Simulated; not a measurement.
One change: `C=CCB(F)F` becomes `CCB(F)F`.

PBE0-D4/def2-TZVP geometries, multiplicity 1. Each molecule was computed in one conformer, which needn't be the lowest.

```csv
property,`C=CCB(F)F`
HOMO energy (PBE/def2-TZVPP) / eV,-6.42
HOMO energy (PBE0/def2-TZVPP) / eV,-7.58
size of the dipole moment (ωB97M-V/def2-TZVPP) / D,1.37
LUMO energy (PBE0/def2-TZVPP) / eV,0.18
LUMO energy (B3LYP/def2-TZVPP) / eV,-0.07
HOMO energy (ωB97M-V/def2-TZVPP) / eV,-9.83
```

(1) What does the change do to each property? (Estimate.)

Answers

(1) The program gave:
| property | `CCB(F)F` | shift |
| --- | --- | --- |
| HOMO energy (PBE/def2-TZVPP) / eV | -7.91 | -1.49 |
| HOMO energy (PBE0/def2-TZVPP) / eV | -9.43 | -1.85 |
| size of the dipole moment (ωB97M-V/def2-TZVPP) / D | 1.66 | 0.29 |
| LUMO energy (PBE0/def2-TZVPP) / eV | 0.39 | 0.21 |
| LUMO energy (B3LYP/def2-TZVPP) / eV | 0.09 | 0.16 |
| HOMO energy (ωB97M-V/def2-TZVPP) / eV | -11.76 | -1.93 |

With PBE0 the HOMO falls by 1.85 eV and the LUMO rises by 0.21 eV, so the gap widens by about 2.06 eV. PBE moves the HOMO by -1.49 eV and ωB97M-V by -1.93 eV. The zero-point energy changes by -13.1 kJ/mol with -3 modes. Dipoles are sizes alone; their direction can turn.

B3LYP here is the variant with VWN-RPA as its local correlation; programs differ in this.

Positive LUMOs are unbound, so they and the gaps depend on the basis.

Wall times of runs on species here (10 to 11 atoms): PBE0-D4/def2-TZVPP single point (2 runs), 1.4 to 1.9 s each; B97M-V/def2-TZVPP single point (2 runs), 3.6 to 7.5 s each; PBE0-D4/def2-TZVP relaxation (2 runs), 16 to 33 s each; PBE0-D4/def2-TZVP vibrational analysis (2 runs), 80 s to 1.7 min each. They ran on 4 threads of AMD EPYC 9R45 or Arm Neoverse V1. The hosts were shared, and the program was a development build.
